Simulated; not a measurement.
A set of 12 reactions (ligand exchange), with CCSD(T)/CBS values in kJ/mol:

```tsv
reaction	ΔE
`C[CH2][AlH][Br]` + H₂S → `C[CH2][AlH][SH]` + HBr	50.7
`C[SiH](F)[SiH2]Cl` + `C=C[NH][GeH3]` → `C=C[N]([GeH3])[SiH2]Cl` + `C[SiH2]F`	-86.3
`[NH2][AlH][GeH2][F]` + CH₃NH₂ → `C[NH][AlH][NH2]` + `[F][GeH3]`	-57.4
`F[Si](F)(F)CS` + `C=CS` → `C=CS[Si](F)(F)F` + CH₃SH	-53.8
`F/C=N/P` + `O[AsH2]` → `PO[AsH2]` + `N=CF`	-13.9
`[SiH3][SiH2][SiH2][SiH2][SiH2][SiH3]` + `O[SiH2]S` → `O[SiH2]S[SiH2][SiH3]` + `[SiH3][SiH2][SiH2][SiH3]`	-42.2
`C=C=C(Cl)O[SiH3]` + `O[CH2][ZnH]` → `[SiH3]O[CH2][ZnH]` + `C=C=C(O)Cl`	-11.6
`F[SiH]([SiH3])OC=S` + HCl → `F[SiH]([SiH3])Cl` + `OC=S`	-10.0
`BBC(C)=O` + `C=CNC` → `BN(C)C=C` + `BC(C)=O`	-166.0
`C=C[SiH](Cl)/C=C\[SiH](Cl)Cl` + `O[SiH3]` → `[SiH3]O[SiH](Cl)Cl` + `C=C[SiH](Cl)C=C`	-129.1
`BC` + NH₃ → `BN` + CH₄	-146.5
`BC` + `C[Si](N)(O)F` → `BN[Si](C)(O)F` + CH₄	-139.2
```

Isolated molecules relaxed with PBE0-D4/def2-TZVP; ΔE leaves out vibrations. CCSD(T)/CBS adds triple-zeta CCSD(T) − MP2 to the extrapolated MP2 energy (def2 sets, frozen cores). Small cases extrapolate CCSD(T) itself. Double bonds are as drawn, so ΔE can hold a change between cis and trans. Functionals use def2-TZVPP. For As, Br, Ge outer-core shells are correlated without core-valence functions, which leaves a few kJ/mol of doubt a bond. Scalar relativity is left out up to krypton. Each species was taken in one conformer, which may not be the lowest. Close contacts that the SMILES don't draw, and that count in the energies: O···B 1.75 Å in `BC(C)=O`.

**Question.** Give the mean, mean absolute and largest difference (level minus CCSD(T)/CBS, kJ/mol) for: PBE-D4, r2SCAN-D4, PBE0-D4, ωB97X-V, ωB97M-V, r2SCAN, PBE0, HF/def2-TZVPP, MP2/def2-TZVPP, CCSD/def2-TZVPP, HF/def2-QZVPP, MP2/def2-QZVPP, SCS-MP2/def2-QZVPP, HF/CBS(def2). (An estimate is asked.)

**Answer.** The calculation gave: 
| level | mean | mean absolute | largest |
| --- | --- | --- | --- |
| PBE-D4 | 6.1 | 10.0 | 26.5 |
| r2SCAN-D4 | 2.0 | 4.4 | 13.7 |
| PBE0-D4 | 4.4 | 6.7 | 20.3 |
| ωB97X-V | 1.6 | 2.6 | 10.7 |
| ωB97M-V | -0.5 | 1.5 | -4.4 |
| r2SCAN | 1.7 | 4.5 | 14.6 |
| PBE0 | 4.0 | 7.0 | 25.3 |
| HF/def2-TZVPP | -1.2 | 11.0 | -36.7 |
| MP2/def2-TZVPP | -3.6 | 4.9 | -16.5 |
| CCSD/def2-TZVPP | 0.0 | 2.1 | -6.3 |
| HF/def2-QZVPP | -1.7 | 11.5 | -39.5 |
| MP2/def2-QZVPP | -3.6 | 4.5 | -14.5 |
| SCS-MP2/def2-QZVPP | -3.2 | 3.6 | -9.3 |
| HF/CBS(def2) | -1.8 | 11.6 | -39.9 |

The largest T1 diagnostic in the set is 0.019, for `BBC(C)=O` (customary mark 0.02).

CCSD(T)/CBS is a level of theory with its own doubt, and the functionals carry their triple-zeta basis error, so these figures describe this set and don't rank the functionals.

Wall-clock times of runs on species here (2 to 20 atoms): PBE-D4/def2-TZVPP single point (46 runs), 0.2 to 17 s each on 2 to 4 threads, plus one NVIDIA H100 GPU for 6 of the runs; B97M-V/def2-TZVPP single point (40 runs), 0.55 to 26 s each on 2 to 4 threads, plus one NVIDIA H100 GPU for 2 of the runs; MP2/def2-QZVPP single point (33 runs), 3.4 to 55 s each on 2 to 4 threads, plus one NVIDIA H100 GPU for 6 of the runs; PBE0-D4/def2-TZVP vibrational analysis (39 runs), 1.5 s to 6.4 min each on 2 to 4 threads, plus one NVIDIA H100 GPU for one of the runs. They ran on various AMD EPYC, Arm Neoverse and Intel Xeon processors (where recorded). Some hosts and some GPUs were shared, and the program was a development build.
